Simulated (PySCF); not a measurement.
A side-by-side comparison of computed properties.

First species: C6H9NO.
Bonds: C1–C2 (double), C2–C3, C3–C4, C4–C5 (double), C3–C6, C6–N7, C6–O8 (double). Hydrogens: H9, H10 on C1; H11 on C2; H12 on C3; H13 on C4; H14, H15 on C5; H16, H17 on N7.

Second species: C6H9NO.
Numbering: `[CH3:1][CH:2]([CH3:3])[C:4](=[O:5])[CH2:6][C:7]#[N:8]` (hydrogens: H9, H10, H11 on C1; H12 on C2; H13, H14, H15 on C3; H16, H17 on C6)

Levels: PBE0/def2-SVPD for dipole moment, HOMO energy, LUMO energy, HOMO–LUMO gap, static isotropic polarisability and electronic spatial extent ⟨r²⟩ about the centre of nuclear charge; TDDFT PBE0/def2-SVPD for lowest singlet excitation; TDA PBE0/def2-SVPD for lowest triplet excitation (Tamm–Dancoff); GFN2-xTB for rotational constant A and rotational constant C. Geometries: GFN2-xTB. All species are isolated and taken at one optimised geometry, non-relativistic unless stated. Electronic properties by PySCF.

The conformers computed, where there is a choice (atom-mapped SMILES and torsion angles):
- `[CH2:1]=[CH:2][CH:3]([CH:4]=[CH2:5])[C:6]([NH2:7])=[O:8]`: C1–C2–C3–C4 -118°, C2–C3–C4–C5 118°, C2–C3–C6–N7 -121°, H–N7–C6–C3 180°, H–N7–C6–C3 0°
- `[CH3:1][CH:2]([CH3:3])[C:4](=[O:5])[CH2:6][C:7]#[N:8]`: C1–C2–C4–O5 -89°, C2–C4–C6–C7 64°

Values for the first species:

| Item | Value |
| --- | --- |
| Dipole moment | 3.57 D |
| HOMO energy | -7.28 eV |
| LUMO energy | -0.22 eV |
| HOMO–LUMO gap | 7.06 eV |
| Lowest singlet excitation | 5.59 eV |
| Lowest triplet excitation (Tamm–Dancoff) | 4.35 eV |
| Static isotropic polarisability | 84.4 au |
| Electronic spatial extent ⟨r²⟩ about the centre of nuclear charge | 1051 bohr² |
| Rotational constant A | 2.165 GHz |
| Rotational constant C | 1.261 GHz |

Problem. Estimate the same properties for the second species, and the change in each.

Solution. 
```json
{"property": "dipole moment", "first": "3.57 D", "second": "3.52 D", "second less first": "-0.05 D"}
{"property": "HOMO energy", "first": "-7.28 eV", "second": "-7.91 eV", "second less first": "-0.63 eV"}
{"property": "LUMO energy", "first": "-0.22 eV", "second": "-1.28 eV", "second less first": "-1.06 eV"}
{"property": "HOMO–LUMO gap", "first": "7.06 eV", "second": "6.63 eV", "second less first": "-0.43 eV"}
{"property": "lowest singlet excitation", "first": "5.59 eV", "second": "4.41 eV", "second less first": "-1.18 eV"}
{"property": "lowest triplet excitation (Tamm–Dancoff)", "first": "4.35 eV", "second": "3.81 eV", "second less first": "-0.54 eV"}
{"property": "static isotropic polarisability", "first": "84.4 au", "second": "76.4 au", "second less first": "-8.0 au"}
{"property": "electronic spatial extent ⟨r²⟩ about the centre of nuclear charge", "first": "1051 bohr²", "second": "1061 bohr²", "second less first": "+10 bohr²"}
{"property": "rotational constant A", "first": "2.165 GHz", "second": "2.976 GHz", "second less first": "+0.811 GHz"}
{"property": "rotational constant C", "first": "1.261 GHz", "second": "1.270 GHz", "second less first": "+0.009 GHz"}
```

On the first: No computed singlet falls in the visible range (750 to 380 nm, 1.65 to 3.26 eV); S1 lies 2.33 eV above its blue end. The vertical singlet–triplet gap S1 − T1 is 1.24 eV (TDDFT singlet less Tamm–Dancoff triplet; S1: HOMO→LUMO+1, weight 0.83; T1: HOMO−1→LUMO, weight 0.69).

On the second: No computed singlet falls in the visible range (750 to 380 nm, 1.65 to 3.26 eV); S1 lies 1.15 eV above its blue end. The dipole matches unit charges of opposite sign 0.73 Å apart (1 e·Å = 4.8032 D).

Of two timed runs behind this (TDDFT PBE0/def2-SVPD; inputs of 17 atoms), the shorter needed 33 s of wall time and the longer 40 s, on one thread of Arm Neoverse V2 or Intel Xeon Platinum 8375C. The hosts were shared, so the times are rough.
